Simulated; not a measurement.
Cost and result up the ladder for Cu(NH3)(vinyl) (C₂H₆CuN) (10 atoms). The state is a singlet with charge 0. Geometry: PBE0-D4/def2-SVP.

```tsv
atom	x (Å)	y (Å)	z (Å)
C1	1.038	-1.104	0.043
C2	0.726	-2.179	-0.700
Cu3	0.002	0.456	0.238
N4	-1.080	2.093	0.445
H5	-0.649	2.756	1.092
H6	-2.013	1.891	0.806
H7	-1.205	2.583	-0.442
H8	2.003	-1.184	0.573
H9	-0.201	-2.247	-1.285
H10	1.378	-3.064	-0.772
```

The program on 2 threads of Arm Neoverse V1 on a shared host. Times are rough, and most runs start from the orbitals of an earlier one. PBE0-D4/def2-TZVP serves as the yardstick here, not as an exact answer. Differences are given only for rows in sets of like size (and for xTB, whose basis is part of the method), since another set adds its own error. Binding counts from free atoms at the same level (C triplet, Cu doublet, N quartet, H doublet; other spins of the atoms weren't run), without zero-point energy or a counterpoise term.

Correlated methods freeze 12 core orbitals. No other spin state of charge 0 was run. Another isomer (singlet) lies 0.09 eV lower at PBE0-D4/def2-TZVP; other spin states weren't run for this one.

Correlated methods converge slowly with the basis.

| level | functions | wall time | binding energy per atom (eV) | difference from PBE0-D4/def2-TZVP (eV) | remarks |
| --- | --- | --- | --- | --- | --- |
| PBE-D4/def2-SVP | 103 | 1.7 s | 3.78 | – | – |
| PBE0-D4/def2-SVP | 103 | 2.1 s | 3.68 | – | – |
| BLYP-D4/def2-TZVP | 174 | 2.7 s | 3.66 | 0.03 | – |
| PBE-D4/def2-TZVP (with forces) | 174 | 3.3 s | 3.72 | 0.10 | – |
| PBE0-D4/def2-TZVP | 174 | 3.7 s | 3.62 | 0.00 | – |
| r2SCAN-D4/def2-TZVP | 174 | 5.5 s | 3.64 | 0.02 | – |
| B97M-V/def2-TZVP | 174 | 13 s | 3.63 | 0.01 | – |
| CCSD(T)/def2-TZVP | 174 | 69 s | 3.50 | -0.13 | test for broken spin undecided |
